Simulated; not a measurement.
Trial structure: H6S2Si2 (intended: SMILES S[SiH2][SiH2]S), positions of S1 and Si2 exchanged.

```xyz
10

S      0.8501    -0.5228     0.7402
Si     2.4649     0.4421    -0.2929
Si    -0.9497    -0.5714    -0.5804
S     -1.5082     1.4360    -1.0946
H      1.7416     1.6437    -0.4078
H      0.5347     0.2269     1.9651
H      1.2397    -1.8972     1.0880
H     -2.0597    -1.2234     0.1298
H     -0.6368    -1.3228    -1.8048
H     -1.6766     1.7890     0.2572
```
Charge 0, spin multiplicity 1.

Calculation: PBE/def2-TZVP, restricted.

After 124 energy evaluations the energy has fallen by 95.9 kcal/mol and it ends as a complex of H4S2Si2 + H2 (closest contact S4···H10 3.2 Å). Against the start: No longer counted as bonds: S1–H6 (1.47 → 4.18 Å), S4–H10 (1.41 → 3.21 Å). Newly counted as bonds: Si2–H9 (3.88 → 1.66 Å), H6–H10 (3.20 → 0.75 Å). The end point (C1): very flat minimum (lowest mode 8 cm⁻¹; its symmetry is not resolved).

Final geometry:
```xyz
10

S      1.0680    -0.4052     0.8168
Si     2.1692    -0.3422    -1.2450
Si    -0.5637    -0.5009    -0.7818
S     -1.8315     0.9887    -0.9673
H      1.7791     1.1354    -1.2586
H     -1.8010     1.8086     2.9040
H      1.1905    -1.7384     1.0502
H     -0.8419    -1.9688    -0.7583
H      0.6830    -0.6667    -1.9218
H     -1.8518     1.6897     2.1617
```

Another start of this set ends 43.6 kcal/mol lower at this level (the intended structure, SMILES S[SiH2][SiH2]S; C1). On the way the run lingered on a plateau 65.0 kcal/mol above its end. Distances between the pieces and their soft modes are only loosely converged. Bonds are judged by distance (1.2 times the sum of covalent radii, 1.32 for bridging hydrogen, 1.5 where pieces are held stiffly; atoms across a flat four-ring of two O, N, S or halogen bridges, and doubly bridged s-block atoms, are not joined).
